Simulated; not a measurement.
Molecule: CH$_{3}$Br$_{2}$Ge (charge 0, doublet). It need not be the lowest isomer of its formula. 
Structure (B3LYP-D3(BJ)/def2-TZVP minimum search):
```
C
H 1 1.0880
H 1 1.0880 2 110.90
H 1 1.0895 2 110.48 3 122.84
Ge 1 1.9871 2 108.91 4 117.32
Br 5 2.3512 1 107.27 2 -177.64
Br 5 2.3512 1 107.27 2 -61.29
```
Charge 0, spin multiplicity 2.

Wanted: atomisation energy (electronic, to ground-state atoms), in eV. Cores are frozen in the correlated levels unless marked. Open shells are spin-unrestricted. Spin-orbit coupling is left out. The frozen core is the preceding noble-gas configuration, with the filled d and f shells of earlier blocks. No relativistic terms. The coupled-cluster limit lacks core correlation, which all-electron functionals hold. CBS(X,Y): correlation extrapolated as X^-3; Hartree-Fock from the larger set. [CCSD(T)-MP2]/basis is that difference in the basis named.

```
level                                                                 program  atomisation energy (eV)  minus last row
-------------------------------------------------------------  --------------  -----------------------  --------------
HF/aug-cc-pVTZ                                                        unnamed                    16.40           -5.92
HF/cc-pVQZ                                                            unnamed                    16.42           -5.90
BLYP-D3(BJ)/def2-TZVPD                                        unnamed + dftd3                    22.20           -0.12
r2SCAN-D4/def2-TZVPD                                          unnamed + dftd4                    22.69            0.37
PBE0/STO-3G                                                           unnamed                    28.77            6.45
r2SCANh/def2-TZVPD                                                    unnamed                    22.49            0.17
MP2/def2-TZVPPD                                                       unnamed                    22.09           -0.23
MP2/def2-QZVPP                                                        unnamed                    22.35            0.03
MP2/CBS(def2-TZVPP,def2-QZVPP)                                        unnamed                    22.61            0.29
RI-MP2/cc-pVTZ                                                        unnamed                    21.91           -0.41
RI-MP2/CBS(def2-TZVPPD,def2-QZVPPD)                                   unnamed                    22.60            0.28
SCS-MP2/STO-3G                                                        unnamed                    24.33            2.01
SCS-MP2/def2-SVPD                                                     unnamed                    21.07           -1.25
SCS-MP2/def2-TZVPPD                                                   unnamed                    21.81           -0.51
CCSD/CBS(aug-cc-pVTZ,aug-cc-pVQZ)                                     unnamed                    21.87           -0.45
CCSD/CBS(def2-TZVPP,def2-QZVPP)                                       unnamed                    21.83           -0.49
CCSD/CBS(def2-TZVPPD,def2-QZVPPD)                                     unnamed                    21.82           -0.50
CCSD(T)/def2-TZVPPD                                                   unnamed                    21.73           -0.59
RI-MP2/CBS(def2-TZVPPD,def2-QZVPPD)+[CCSD(T)-MP2]/def2-TZVPPD         unnamed                    22.25           -0.07
CCSD(T)/CBS(def2-TZVPP,def2-QZVPP)                                    unnamed                    22.28           -0.04
CCSD(T)/CBS(aug-cc-pVTZ,aug-cc-pVQZ)                                  unnamed                    22.32            0.00
```
